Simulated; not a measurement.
Spin states of [trisilylamine]+, started from a rough parent molecule geometry. Each multiplicity (2, 4) was relaxed separately from this start (or a copy with other small noise):

```xyz
13

Si     0.2844     1.6603     0.4533
N      0.0343     0.0715    -0.1335
Si    -1.5374    -0.5243    -0.4586
Si     1.3208    -1.1170    -0.0387
H     -0.6576     2.5523    -0.1792
H      0.0861     1.6948     1.9268
H      1.6254     2.0413     0.1235
H     -2.3170     0.6137    -1.0372
H     -1.5296    -1.6114    -1.4052
H     -2.2876    -0.9959     0.8047
H      1.3538    -1.7711     1.3196
H      1.0460    -2.1687    -1.0347
H      2.5784    -0.4455    -0.3409
```

Charge 1. Energies are electronic, without zero-point terms. Only these multiplicities were tried. The multiplicity alone is fixed; the spatial state is the one that the search reached.

Results with B3LYP (VWN5)/def2-TZVP (unrestricted):

| state | ΔE (kcal/mol) | <S²> | point group | bonding | Hessian |
|---|---|---|---|---|---|
| doublet | 0.0 | 0.76 | C3h | same bonds | minimum |
| quartet | 95.9 | 3.76 | Cs | complex of H8NSi3 + H (closest contact H···H 2.7 Å, total charge +1) | minimum of the loosely bound pieces |

- doublet: Bonds (Å): Si1–N2 1.820, Si1–H5 1.470, Si1–H6 1.478, Si1–H7 1.478, N2–Si3 1.820, N2–Si4 1.820, Si3–H8 1.478, Si3–H9 1.470 (the first ones only); angles (°): N2–Si1–H5 107.0, N2–Si1–H6 103.8, N2–Si1–H7 103.8, H5–Si1–H6 114.4, H5–Si1–H7 114.4, H6–Si1–H7 112.2, Si1–N2–Si3 120.0, Si1–N2–Si4 120.0 (the first ones only).
- quartet: Bond lengths (Å): Si1–N2 1.822, Si1–H5 1.470, Si1–H6 1.478, Si1–H7 1.478, N2–Si3 1.830, N2–Si4 1.821, Si3–H8 1.488, Si3–H10 1.488 (the first ones only); angles (°): N2–Si1–H5 107.1, N2–Si1–H6 103.6, N2–Si1–H7 103.8, H5–Si1–H6 114.3, H5–Si1–H7 114.3, H6–Si1–H7 112.4, Si1–N2–Si3 120.4, Si1–N2–Si4 120.4 (the first ones only); closest contact between the pieces: H8···H9 2.73.

quartet: Which piece holds the charge and spin is not read from the run.
quartet: Distances between the pieces and their soft modes are only loosely converged.
